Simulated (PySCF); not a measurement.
**Simulated characterisation data**

[PySCF 2.14.0 with density-fitted response routines: GIAO PBE0/pcSseg-1 shieldings; GFN2-xTB geometry; rapidly exchanging positions averaged; non-relativistic; single conformer; gas phase]

References, each an isolated molecule treated in the same way: ¹H, ¹³C vs TMS. Splittings of carbon signals by F and P are missing where no couplings were computed. Where no couplings were computed, multiplicities follow the n + 1 count of equivalent neighbours, and m marks all less simple cases (inequivalent or close neighbours, rings, F or P nearby). Shifts are as computed. Against solution values, carbons near 30 ppm lie about +3 ppm off and those near 130 ppm about +5 ppm (rms about the fit 2.1 ppm; single classes can miss by 10 ppm). Of 1328 compounds with measured shifts, 309 miss one by over three times the rms of a fit or turn the order of signals round; such compounds aren't used in these exercises. Signals without a measured value on file couldn't be tested in this way; 1H shifts scatter by 0.2 ppm about their fit, and single ones miss by 0.5 ppm. OH and NH positions are gas-phase values without hydrogen bonding to other molecules.

**1.** SMILES C[Si@H](O)C#N, C2H5NOSi. ¹H NMR (500 MHz, computed): δ 5.12 (q, 1H), 1.73 (br s, 1H), 0.53 (d, 3H). ¹³C{¹H} NMR (computed): δ 127.0 (C), -0.2 (CH3).

**2.** `O=c1occ(C(F)=C(F)F)o1`, C5HF3O3. ¹H NMR (500 MHz, computed): δ 7.27 (m, 1H). ¹³C{¹H} NMR (computed): δ 166.6 (C), 156.2 (C), 140.7 (C), 133.0 (CH), 129.5 (C).

Time and hardware: of two timed runs behind this (PBE0/pcSseg-1 NMR shielding; inputs of 10 to 12 atoms), the shorter took 8.9 s of wall time and the longer 28 s, on one thread of Arm Neoverse V1 or Intel Xeon at 2.6 GHz. The hosts were shared with other jobs.
